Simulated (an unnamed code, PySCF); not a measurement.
Ga2(mu-NH2)2(Me)4 (C4H16Ga2N2), SMILES [Ga]([CH3])([CH3])[NH2].[CH3][Ga]([NH2])[CH3] (of the two monomers; the molecule is their bridged dimer), neutral, multiplicity 1.

Geometry optimised at PBE0-D3(BJ)/def2-SVP. The isomer is the one that the SMILES or the coordinates give; other isomers of the formula were not compared. The values are those of a single conformer.

Vertical ionisation energy (IE) and electron affinity (EA) in eV. Rows of orbital energies are one-electron estimates. Where ΔSCF, EOM or ADC give a negative EA the extra electron is unbound and the value depends on the basis.

| level | IE | EA |
|---|---|---|
| −ε(HOMO), −ε(LUMO), ωB97X/def2-SVP (PySCF) | 9.53 | -2.79 |
| −ε(HOMO), −ε(LUMO), PBE/def2-SVP (PySCF) | 5.84 | -0.02 |
| ΔSCF, PBE0/def2-SVPD (unnamed code), final states of multiplicity 2 and 2 | 8.85 | -0.67 |
| ΔSCF, PBE/def2-SVPD (unnamed code), final states of multiplicity 2 and 2 | [?] | [?] |

Task: Fill in the missing entries. (The exact figures need the calculation; the answer reports its results.)

Result: 
- ΔSCF, PBE/def2-SVPD (unnamed code), final states of multiplicity 2 and 2, IE: 8.34
- ΔSCF, PBE/def2-SVPD (unnamed code), final states of multiplicity 2 and 2, EA: -0.46

Task: What vertical singlet–triplet gap does ΔSCF give with PBE0/def2-SVPD (unnamed code) and with PBE/def2-SVPD (unnamed code)? (An estimate is asked for; the answer gives what the named calculation found.)

Result: 5.98 and 5.24 eV (triplet above singlet where positive).
